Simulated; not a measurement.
Results of a calculation; reference values are marked as such.
All-electron atom: Bk4+ in [Hg] 5f7.5 6p5.5 (fractional occupations, a model configuration). Level of theory: scalar-relativistic Kohn-Sham, PBE, spin-polarised, spherical densities, point nucleus; open shells are filled with parallel spins first (spin-orbit coupling, left out, can overturn this in heavy ions) (a radial shooting solver on a logarithmic mesh with Libxc functionals).

Local quantities along the radius. ELF = 1/(1 + alpha^2) is the electron localisation function; alpha = (tau - tau_W)/tau_unif compares the Pauli kinetic energy density with that of the uniform gas (summed over spins). tau is taken from the large components.

r (bohr)    ELF    alpha
0.001074  1.000  0.02061
0.00124   0.999  0.02249
0.001444  0.999  0.02491
0.001667  0.999  0.02775
0.001925  0.999  0.03129
0.002224  0.999  0.03576
0.002568  0.998  0.04152
0.00299   0.998  0.04953
0.003453  0.996  0.05976
0.003987  0.995  0.07370
0.004605  0.991  0.09316
0.005361  0.985   0.1228
0.006191  0.974   0.1644
0.00715   0.951   0.2264
0.008258  0.907   0.3202
0.009537  0.824   0.4614
0.0111    0.684   0.6795
0.01282   0.525   0.9508
0.01481   0.397    1.231
0.0171    0.338    1.400
0.01991   0.356    1.345
0.02299   0.444    1.118
0.02655   0.572   0.8650
0.03067   0.683   0.6810
0.03541   0.741   0.5910
0.04123   0.734   0.6014
0.04761   0.653   0.7286
0.05499   0.506   0.9885
0.06351   0.376    1.287
0.07393   0.361    1.331
0.08538   0.472    1.057
0.09861   0.623   0.7781
0.1139    0.700   0.6539
0.1315    0.664   0.7118
0.1531    0.487    1.026
0.1768    0.327    1.433
0.2042    0.358    1.338
0.2358    0.549   0.9069
0.2745    0.696   0.6604
0.3171    0.702   0.6512
0.3662    0.576   0.8582
0.4229    0.369    1.308
0.4884    0.306    1.505
0.5686    0.474    1.052
0.6566    0.628   0.7692
0.7583    0.626   0.7732
0.8758    0.532   0.9375
1.02      0.449    1.109
1.177     0.456    1.092
1.36      0.523   0.9556
1.57      0.569   0.8704
1.814     0.541   0.9211
2.111     0.413    1.193
2.438     0.228    1.839
2.816     0.080    3.396
3.252     0.017    7.613
3.786     0.002    22.65
4.373     0.000    81.83
5.05      0.000    384.9

On this mesh the ELF has minima near r = 0.017, 0.074, 0.18, 0.49, 1.0 bohr, which separate the shells, and maxima near 0.035 (0.74), 0.11 (0.70), 0.32 (0.70), 0.66 (0.63), 1.6 (0.57).

Self-consistent cycle (total energy in hartree, residual of the potential): 1: -32035.87198, 3e+01; 2: -32068.25505, 1e+01; 3: -32074.76719, 2e+00; 4: -32074.11136, 1e+00; 5: -32074.33174, 3e-01; 6: -32074.35841, 6e-02; 7: -32074.36015, 2e-03; 8: -32074.36015, 3e-03; 9: -32074.36018, 1e-04; 10: -32074.36018, 8e-05; 11: -32074.36018, 2e-05; 12: -32074.36018, 4e-06; 13: -32074.36018, 7e-08; 14: -32074.36018, 1e-08.

Timing: the calculation behind this took 0.36 s (wall time) on one thread of Arm Neoverse V2. The host was shared with other jobs, which can slow a run.
